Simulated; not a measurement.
The numbers below are computed, except where a source is named.
The mean radii <r> (bohr) of the occupied orbitals of an atom or ion are listed with their occupations. Level of theory: non-relativistic Kohn-Sham, r2SCAN, spin-polarised, spherical densities, point nucleus; meta-GGA in the generalised Kohn-Sham scheme (a radial shooting solver on a logarithmic mesh with Libxc functionals).

orbital  occ.      <r>
1s          2  0.01759
2s          2  0.07380
2p          6  0.06230
3s          2   0.1845
3p          6   0.1754
3d         10   0.1525
4s          2   0.3953
4p          6   0.3957
4d         10   0.3936
4f         14   0.3822

Name the element and its charge. Open shells, if any, are filled with parallel spins first.

Answer. Z = 86, radon, charge +26: Rn26+ in [Kr] 4d10 4f14. The 1s radius gives Z: for a bare nucleus <r> = 1.5/Z, 0.01744 bohr for Z = 86, and screening makes it slightly larger (0.01759 here). The occupations add up to 60, and the charge is Z minus that.

The run behind this took 3.5 s of wall time on one thread (processor not recorded).
